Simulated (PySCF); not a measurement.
Al(Me)(OH)2(SH2) (CH7AlO2S), SMILES S.[CH3][Al]([OH])[OH] (of its parts, which are bonded in the computed structure), neutral, multiplicity 1.

The structure is a stationary point at r2SCAN-D4/def2-SVP. The structure was generated by enumeration; whether it is a known compound was not checked. The values are those of a single conformer.

Two levels are set side by side: TDDFT-PBE/def2-SVPD (PySCF) and TDDFT-PBE0/def2-SVPD (PySCF). Vertical, same geometry. The lowest singlet is HOMO→LUMO 94 % with PBE and HOMO→LUMO 61 %, HOMO→LUMO+1 31 % with the other functional; states are paired by order. Differences are taken from unrounded values.

```
quantity                              TDDFT-PBE0
------------------------------------  ----------
lowest singlet excitation (eV)              6.34
lowest triplet excitation (TDA) (eV)        6.03
```

**Question.** What does TDDFT-PBE give, and how far is it from TDDFT-PBE0? (Estimate from the structure and the level; the computed values follow.)

**Answer.** 
| quantity | TDDFT-PBE | TDDFT-PBE minus TDDFT-PBE0 |
|---|---|---|
| lowest singlet excitation (eV) | 5.36 | -0.98 |
| lowest triplet excitation (TDA) (eV) | 5.21 | -0.81 |

A lower first singlet is the usual sign of a functional without exact exchange. Differences between two approximate levels are no errors against the true value.

Rough cost on one machine, each run with all the roots and properties that it gave: TDDFT-PBE0 against TDDFT-PBE about 5 times.
